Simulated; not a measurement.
A set of 12 reactions (group exchange), with CCSD(T)/CBS values in kJ/mol:

```json
{"reaction": "`FC[SiH2]O[SiH3]` + CH₃SH → `FC[SiH2]CS` + `O[SiH3]`", "ΔE": "111.2"}
{"reaction": "`C/N=C/[SeH]` + `C=C(F)[SiH3]` → `C=C(F)[SiH2][SeH]` + `C=NC`", "ΔE": "-92.2"}
{"reaction": "`[CH3][AlH][BH]O` + `C=O` → `[CH3][AlH][CH]=O` + `BO`", "ΔE": "-28.8"}
{"reaction": "`CCBN[SiH3]` + `F[SiH]([SiH3])Cl` → `C[SiH2][SiH](F)Cl` + `CBN[SiH3]`", "ΔE": "-51.2"}
{"reaction": "`N=[C](S)[SnH3]` + `CC(F)Cl` → `C[C](F)(Cl)[SnH3]` + `N=CS`", "ΔE": "15.0"}
{"reaction": "`[SeH][SeH]` + `CNC` → `CNC[SeH]` + H₂Se", "ΔE": "41.5"}
{"reaction": "`CC[Se]C=N` + `CSC` → `CC[Se]C` + `CSC=N`", "ΔE": "-15.1"}
{"reaction": "`B[N]1[CH2][AlH]1` + `C#[C][SnH3]` → `[BH2][SnH2][C]#C` + `[CH2]1[NH][AlH]1`", "ΔE": "146.3"}
{"reaction": "`OB(Cl)CCl` + `C=CC` → `C/C=C/CCl` + `OBCl`", "ΔE": "33.6"}
{"reaction": "`N#[C][Sn]([F])([F])[F]` + `CCO` → `N#CCCO` + `[F][SnH]([F])[F]`", "ΔE": "-1.7"}
{"reaction": "`BC(F)(F)F` + `O[SiH2]C(F)Cl` → `B[SiH2]O` + `FC(Cl)C(F)(F)F`", "ΔE": "35.5"}
{"reaction": "`OCCO[SiH3]` + CH₄ → `CCCO[SiH3]` + H₂O", "ΔE": "-35.3"}
```

Gas-phase electronic energies from the program, PBE0-D4/def2-TZVP geometries. CCSD(T)/CBS adds triple-zeta CCSD(T) − MP2 to the extrapolated MP2 energy (def2 sets, frozen cores). This one scheme is used for every species. Double bonds are as drawn, so ΔE can hold a change between cis and trans. Functionals use def2-TZVPP. Elements past krypton have def2 core potentials. For Se, Sn outer-core shells are correlated without core-valence functions, which leaves a few kJ/mol of doubt a bond. Scalar relativity is left out up to krypton. One conformer a species, not always the lowest.

**Question.** Give the mean, mean absolute and largest difference (level minus CCSD(T)/CBS, kJ/mol) for: PBE-D4, r2SCAN-D4, ωB97X-V, B2PLYP, PBE, PBE0, HF/def2-TZVPP, MP2/def2-TZVPP, SCS-MP2/def2-TZVPP, CCSD/def2-TZVPP, CCSD(T)/def2-TZVPP, HF/def2-QZVPP, MP2/def2-QZVPP, SCS-MP2/def2-QZVPP. (Best estimate.)

**Answer.** The calculation gave: 
| level | mean | mean absolute | largest |
| --- | --- | --- | --- |
| PBE-D4 | 0.7 | 6.4 | -14.3 |
| r2SCAN-D4 | 1.2 | 5.0 | -12.0 |
| ωB97X-V | 0.7 | 3.7 | 10.0 |
| B2PLYP | 2.8 | 4.8 | 10.6 |
| PBE | 1.4 | 6.5 | -14.6 |
| PBE0 | 0.4 | 5.3 | -15.8 |
| HF/def2-TZVPP | 4.0 | 8.3 | 27.8 |
| MP2/def2-TZVPP | 0.0 | 2.7 | 8.5 |
| SCS-MP2/def2-TZVPP | 1.7 | 3.6 | 7.8 |
| CCSD/def2-TZVPP | 1.0 | 2.8 | -5.5 |
| CCSD(T)/def2-TZVPP | 1.0 | 2.7 | 5.6 |
| HF/def2-QZVPP | 4.3 | 8.5 | 30.0 |
| MP2/def2-QZVPP | -0.4 | 2.5 | 5.2 |
| SCS-MP2/def2-QZVPP | 1.3 | 2.9 | 6.5 |

The largest T1 diagnostic in the set is 0.015, for `N#[C][Sn]([F])([F])[F]` (customary mark 0.02).

CCSD(T)/CBS is a level of theory with its own doubt, and the functionals carry their triple-zeta basis error, so these figures describe this set and don't rank the functionals.

Wall-clock times of runs on species here (3 to 15 atoms): PBE-D4/def2-TZVPP single point (48 runs), 0.25 to 4.1 s each on 2 to 4 threads; r2SCAN-D4/def2-TZVPP single point (48 runs), 0.45 to 8.5 s each on 2 to 4 threads; wB97X-V/def2-TZVPP single point (48 runs), 0.5 to 13 s each on 2 to 4 threads; MP2/def2-QZVPP single point (38 runs), 3.4 to 36 s each on 2 to 4 threads, plus one NVIDIA H100 GPU for one of the runs; PBE0-D4/def2-TZVP relaxation (48 runs), 0.8 s to 4.4 min each on 2 to 4 threads, plus one NVIDIA H100 GPU for one of the runs; PBE0-D4/def2-TZVP vibrational analysis (34 runs), 0.8 s to 3.5 min each on 2 to 4 threads. They ran on various AMD EPYC, Arm Neoverse and Intel Xeon processors (where recorded). Some hosts and some GPUs were shared, so the times are rough. The program was a development build.
